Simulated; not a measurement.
Gas-phase electronic energies from the program, PBE0-D4/def2-TZVP geometries. CCSD(T)/CBS adds triple-zeta CCSD(T) − MP2 to the extrapolated MP2 energy (def2 sets, frozen cores). DFT in def2-TZVPP. For Ge outer-core shells are correlated without core-valence functions, which leaves a few kJ/mol of doubt a bond. Scalar relativity is left out up to krypton. One conformer a species, not always the lowest.

Consider the cleavage of the Si–Ge bond: `[SiH3][SiH2][GeH2][GeH2][GeH2][SiH3]` + `CBO` → `CBO[SiH2][SiH3]` + `[SiH3][GeH2][GeH2][GeH3]`.

```
             level  ΔE (kJ/mol)
         CAM-B3LYP        -56.3
CCSD(T)/def2-TZVPP        -35.9
```

(1) What does CCSD(T)/CBS give? (An estimate is asked.)

Largest T1 diagnostic among the species: 0.013.

## Answers

(1) The calculation gave: -35.1 kJ/mol. The listed levels differ from it by -21.2, -0.8 kJ/mol.

From BLYP to BHLYP (50 % exact exchange), in def2-TZVPP and without D4, ΔE moves by −9.6 kJ/mol. In def2-TZVPP, CCSD(T) changes the Hartree–Fock value by +39.6 kJ/mol (the triples alone add +5.5 kJ/mol) and MP2 changes it by +40.0 kJ/mol. The D4 term adds +12.9 kJ/mol with B3LYP and +8.0 kJ/mol with PBE0; it sums over pairs of atoms, weighted by their polarisabilities, and B3LYP, whose exchange is more repulsive, gets the larger term.

B3LYP here is the variant with VWN-RPA as its local correlation; programs differ in this.

CCSD(T)/CBS has its own doubt, a few kJ/mol and more with outer-core shells, so smaller differences from it don't rank the levels.

Wall-clock times of runs on species here (8 to 20 atoms): PBE0-D4/def2-TZVPP single point (4 runs), 1.2 to 8 s each on 2 to 6 threads, plus one NVIDIA H100 GPU for 2 of the runs; PBE0-D4/def2-TZVP vibrational analysis (3 runs), 39 s to 4.1 min each on 2 to 4 threads, plus one NVIDIA H100 GPU for one of the runs. The processor was Arm Neoverse V1 (where recorded). Some hosts and some GPUs were shared, and the program was a development build.
